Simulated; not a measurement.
Reactions of CH$_{6}$GeOTe, SMILES `[GeH3][O]C[TeH]`.

Program: an electronic-structure code. Geometries: PBE0-D4/def2-TZVP. ΔE: electronic, gas phase. CCSD(T)/CBS adds triple-zeta CCSD(T) − MP2 to the extrapolated MP2 energy (def2 sets, frozen cores). This one scheme is used for every species. Elements past krypton have def2 core potentials. For Ge, Te outer-core shells are correlated without core-valence functions, which leaves a few kJ/mol of doubt a bond. Scalar relativity is left out up to krypton. One conformer a species, not always the lowest.

| reaction | CCSD(T)/CBS(def2) (kcal/mol) |
| --- | --- |
| `[GeH3][O]C[TeH]` + `N=C[SiH3]` → `N=C([SiH3])[TeH]` + `C[O][GeH3]` | ? |
| `[GeH3][O]C[TeH]` + `S[SiH2]Cl` → `Cl[SiH2][S][GeH3]` + `OC[TeH]` | -7.3 |
| `[GeH3][O]C[TeH]` + `CNC` → `C[N](C)[GeH3]` + `OC[TeH]` | 4.4 |
| `[GeH3][O]C[TeH]` + `N[SiH](O)O` → `O[SiH](O)[NH][GeH3]` + `OC[TeH]` | 1.8 |
| `[GeH3][O]C[TeH]` + `FC(F)F` → `FC(F)(F)[TeH]` + `C[O][GeH3]` | 7.6 |
| `[GeH3][O]C[TeH]` + `O[SiH2]O` → `O[SiH2][O][GeH3]` + `OC[TeH]` | -4.1 |
| `[GeH3][O]C[TeH]` + `O[SiH3]` → `[SiH3]OC[TeH]` + `[OH][GeH3]` | ? |
| `[GeH3][O]C[TeH]` + `[GeH3][SiH2][GeH2][GeH3]` → `[GeH3][GeH2][SiH2][GeH2][GeH3]` + `OC[TeH]` | -5.8 |
| `[GeH3][O]C[TeH]` + `C1=NC1` → `[TeH]C1=NC1` + `C[O][GeH3]` | ? |
| `[GeH3][O]C[TeH]` + H₂O → `[OH][GeH3]` + `OC[TeH]` | 0.7 |

Question: Fill in the missing values. (Best estimate.)

Answer: the program gave: `[GeH3][O]C[TeH]` + `N=C[SiH3]` → `N=C([SiH3])[TeH]` + `C[O][GeH3]`: -5.8 kcal/mol; `[GeH3][O]C[TeH]` + `O[SiH3]` → `[SiH3]OC[TeH]` + `[OH][GeH3]`: -0.2 kcal/mol; `[GeH3][O]C[TeH]` + `C1=NC1` → `[TeH]C1=NC1` + `C[O][GeH3]`: -5.4 kcal/mol.

Largest T1 diagnostic: 0.013, for `N=C([SiH3])[TeH]`.

Wall-clock times of runs on species here (3 to 17 atoms): PBE0-D4/def2-TZVP relaxation (23 runs), 0.8 s to 3.1 min each on 2 to 6 threads, plus one NVIDIA H100 GPU for 3 of the runs; PBE0-D4/def2-TZVP vibrational analysis (18 runs), 0.8 s to 5.2 min each on 2 to 4 threads, plus one NVIDIA H100 GPU for one of the runs. They ran on various AMD EPYC, Arm Neoverse and Intel Xeon processors (where recorded). Some hosts and some GPUs were shared, and the program was a development build.
